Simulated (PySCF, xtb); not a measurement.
C₄H₆O₃, SMILES O1COC1(C)C=O.

GFN2-xTB (xtb) at its own geometry gives an orbital gap of 2.91 eV and a dipole moment of 2.13 D.

Geometry optimised at B3LYP-D3(BJ)/def2-SVP. This is a generated structure with no PubChem entry under its InChIKey; it may be hypothetical. The values are those of a single conformer.

Q: What does PySCF with B3LYP/def2-TZVP give? (The exact figures need the calculation; the answer reports its results.)

A: gap 5.28 eV (levels -7.10 and -1.81 eV), dipole 2.29 D.
